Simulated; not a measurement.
The numbers below are computed, except where a source is named.
Q: All-electron atom: Po V in [Hg]. Level of theory: scalar-relativistic Kohn-Sham, PBE, spin-polarised, spherical densities, finite nucleus; Fermi nuclear charge, rms radius 5.5628 fm (a radial shooting solver on a logarithmic mesh with Libxc functionals). Some entries of the table are withheld. Estimate them.

| orbital | occ. | eigenvalue (eV) | <r^2> (bohr^2) |
|---|---|---|---|
| 1s | 2 | (1) | (2) |
| 2s | 2 | -16865.69 | 0.005075 |
| 2p | 6 | -14398.82 | (3) |
| 3s | 2 | -4124.550 | 0.03258 |
| 3p | 6 | -3421.833 | 0.03395 |
| 3d | 10 | -2725.319 | 0.02815 |
| 4s | 2 | -990.6456 | 0.1545 |
| 4p | 6 | -760.3232 | 0.1775 |
| 4d | 10 | -499.9373 | 0.1978 |
| 4f | 14 | -214.1131 | (4) |
| 5s | 2 | -212.4698 | 0.7327 |
| 5p | 6 | -146.8508 | 0.9510 |
| 5d | 10 | -73.4873 | 1.529 |
| 6s | 2 | (5) | (6) |

A: 
(1) 1s eigenvalue (eV): -93252.01
(2) 1s <r^2> (bohr^2): 0.0003356
(3) 2p <r^2> (bohr^2): 0.004359
(4) 4f <r^2> (bohr^2): 0.2189
(5) 6s eigenvalue (eV): -53.8284
(6) 6s <r^2> (bohr^2): 3.953

The calculation behind this took 0.27 s (wall time) on one thread (processor not recorded).
